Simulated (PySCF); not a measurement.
(3R)-1-fluoro-3-methylcyclobutene (C₅H₇F), SMILES C1=C(C[C@H]1C)F. Atoms are numbered in the order given.

```xyz
13

C     -2.2338     0.1342     0.1992
C     -0.8310    -0.1378     0.7250
C      0.0589    -1.0672    -0.1026
C      0.9475    -0.0894    -0.3106
F      2.1043    -0.0277    -0.9586
C      0.2425     0.9880     0.4597
H     -2.7293     0.9322     0.7762
H     -2.8625    -0.7687     0.2667
H     -2.2020     0.4424    -0.8588
H     -0.8685    -0.4149     1.7934
H     -0.0200    -2.1142    -0.3962
H      0.7654     1.3645     1.3541
H     -0.1265     1.8414    -0.1324
```

Geometry: B3LYP-D3(BJ)/def2-SVP.

Computed with PBE/def2-TZVP (PySCF).

ESP charges are fitted to the potential on shells at 1.4 to 2.0 van der Waals radii. Atomic charges (e):

| atom | IAO | Mulliken | Löwdin | meta-Löwdin | ESP fit |
|---|---|---|---|---|---|
| C1 | -0.43 | -0.38 | -0.30 | -0.35 | -0.60 |
| C2 | … | 0.06 | -0.23 | -0.04 | 0.53 |
| C3 | -0.24 | -0.25 | -0.12 | -0.21 | -0.61 |
| C4 | 0.28 | 0.18 | -0.31 | 0.26 | 0.43 |
| F5 | … | -0.15 | 0.22 | -0.23 | -0.18 |
| C6 | -0.30 | -0.18 | -0.18 | -0.24 | -0.53 |
| H7 | 0.14 | 0.12 | 0.12 | 0.11 | 0.13 |
| H8 | 0.15 | 0.12 | 0.13 | 0.12 | 0.15 |
| H9 | 0.14 | 0.12 | 0.13 | 0.11 | 0.16 |
| H10 | … | 0.08 | 0.15 | 0.10 | -0.02 |
| H11 | … | 0.11 | 0.13 | 0.12 | 0.23 |
| H12 | … | 0.10 | 0.14 | 0.12 | 0.14 |
| H13 | … | 0.10 | 0.14 | 0.12 | 0.17 |

Q: Complete the blanks. (The exact figures need the calculation; the answer reports its results.)

A: 
- C2, IAO: -0.08
- F5, IAO: -0.24
- H10, IAO: 0.13
- H11, IAO: 0.15
- H12, IAO: 0.15
- H13, IAO: 0.15

Computed Mayer and Wiberg (Löwdin basis) orders of the bonds:
```
bond    Mayer  Wiberg
------  -----  ------
C1–C2    0.95    1.26
C2–C3    0.98    1.11
C3–C4    1.75    1.89
C4–F5    1.12    1.81
C2–C6    1.03    1.05
C4–C6    1.11    1.18
C1–H7    0.96    0.90
C1–H8    0.97    0.90
C1–H9    0.96    0.90
C2–H10   0.93    0.81
C3–H11   0.96    0.87
C6–H12   0.90    0.86
C6–H13   0.90    0.86
```
